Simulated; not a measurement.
Reactions of H$_{3}$PS, SMILES `PS`.

Gas-phase electronic energies from the program, PBE0-D4/def2-TZVP geometries. CCSD(T)/CBS adds triple-zeta CCSD(T) − MP2 to the extrapolated MP2 energy (def2 sets, frozen cores). This one scheme is used for every species. DFT in def2-TZVPP. For Ga outer-core shells are correlated without core-valence functions, which leaves a few kJ/mol of doubt a bond. Scalar relativity is left out up to krypton. Each species was taken in one conformer, which may not be the lowest.

| reaction | CCSD(T)/CBS(def2) (kcal/mol) |
| --- | --- |
| `PS` + `O[SiH2]O` → `O[SiH2]OP` + H₂S | ? |
| `PS` + `N=C(O)O` → `OC(O)=NP` + H₂S | 4.2 |
| `PS` + `[PH2][GaH2]` → `P[PH][GaH2]` + H₂S | -0.6 |
| `PS` + `[AlH2][SiH3]` → `[SiH3][AlH][PH2]` + H₂S | -12.8 |

Task: Fill in the missing values. (Best estimate.)

Result: Computed: `PS` + `O[SiH2]O` → `O[SiH2]OP` + H₂S: +4.7 kcal/mol.

Largest T1 diagnostic: 0.014, for `P[PH][GaH2]`.

Wall times of runs on species here: PBE0-D4/def2-TZVP vibrational analysis (10 runs), 2.9 s to 3.4 min each. They ran on 2 to 4 threads of various Arm Neoverse processors (where recorded). Some shared hosts; development build.
